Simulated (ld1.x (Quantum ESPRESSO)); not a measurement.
# Configuration tests for U (TM)

ld1.x (Quantum ESPRESSO) 7.5 input, shortened:

```
&input
   title='U', zed=92., rel=1, dft='PZ', iswitch=3,
   config='[Rn] 5f3 6d1 7s1.5 7p0'
 /
 &inputp
   pseudotype=2, tm=.true., lloc=2,
   nlcc=.true., rcore=0.65
 /
4
6S  1  0   2.00   0.00  2.30  2.30  0.0
6P  2  1   6.00   0.00  1.95  1.95  0.0
5F  4  3   3.00   0.00  1.45  1.45  0.0
6D  3  2   1.00   0.00  2.30  2.30  0.0
 &test
   configts(1)='5f3 6s2 6p6 6d1 7s1.5 7p0'
 /
```

Occupied shells without a wave of their own: 7s. They enter only through the test configuration that unscreens the potential, and ld1.x also counts them in the model core charge.

Energies are relative to the spin-unpolarised reference configuration 5f3 6s2 6p6 6d1 7s1.5 7p0; without spin polarisation the order of configurations can differ from experiment. Spin-polarised rows fill each open shell by Hund’s rule, majority spin first.

ld1.x takes every shell without a wave as core, so the model core holds the 7s electrons as well and exchange and correlation see them twice. This cancels in the reference configuration, but the file is broken for other ones, and its errors say nothing about a proper core correction.

| valence configuration | charge | ΔE all-electron (eV) | error AE − PS (meV) |
| --- | --- | --- | --- |
| 5f3 6s2 6p6 6d1 7s2 7p0 | 0 | -2.819 | +253 |
| 5f3 6s2 6p6 6d1 7s1 7p0 | +1 | 4.112 | -378 |
| 5f3 6s2 6p6 6d1 7s0 7p0 | +2 | 16.458 | -1629 |
| 5f3 6s2 6p6 6d1 7s0 7p2 | 0 | 3.981 | -1095 |
| 5f3 6s2 6p6 6d0 7s2 7p1 | 0 | -1.147 | +292 |
| 5f2 6s2 6p6 6d2 7s2 7p0 | 0 | -0.659 | +341 |
| 5f4 6s2 6p6 6d1 7s0 7p0 | +1 | 5.443 | -885 |
| 5f3 6s2 6p6 6d1 7s1.5 7p0 (spin-polarised) | +0.5 | -1.542 | +3.5 |
| 5f3 6s2 6p6 6d1 7s2 7p0 (spin-polarised) | 0 | -4.158 | +265 |

Levels in the configuration 5f3 6s2 6p6 6d1 7s0 7p2:

```json
{"level": "5f", "all-electron (eV)": "-6.115", "pseudo (eV)": "-6.595"}
{"level": "6s", "all-electron (eV)": "-50.781", "pseudo (eV)": "-51.247"}
{"level": "6p", "all-electron (eV)": "-26.018", "pseudo (eV)": "-26.342"}
{"level": "6d", "all-electron (eV)": "-4.531", "pseudo (eV)": "-4.706"}
{"level": "7p", "all-electron (eV)": "-2.391", "pseudo (eV)": "-2.374"}
```

The potential misses its own reference levels by up to 0.6 eV.

Run time: the calculation behind this took 4 s of wall time on one thread (processor not recorded).
